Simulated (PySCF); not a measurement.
Constitutional and geometric isomers with formula C5H10. Isolated molecules, 0 K electronic values unless said otherwise. One relaxed conformer stands for each flexible species; it need not be the lowest. Strings in code marks are SMILES.

Calculation: PBE-D3(BJ)/def2-TZVP // PBE0-D3(BJ)/def2-TZVP (PySCF 2.14.0). All candidates: neutral, multiplicity 1. 

```json
{
  "HOMO–LUMO gap": "7.63 eV",
  "HOMO": "-7.30 eV"
}
```

Task: Say which member has these values.
(A) `C[C@@H]1C[C@@H]1C`
(B) `C1CCCC1`
(C) `C/C=C/CC` (C–C–C–C torsion 119°)
(D) `C[C@@H]1C[C@H]1C`

Result: B, `C1CCCC1`. The others give `C[C@@H]1C[C@@H]1C`: 6.91 eV, -6.33 eV; `C/C=C/CC` (C–C–C–C torsion 119°): 5.44 eV, -5.81 eV; `C[C@@H]1C[C@H]1C`: 7.09 eV, -6.34 eV
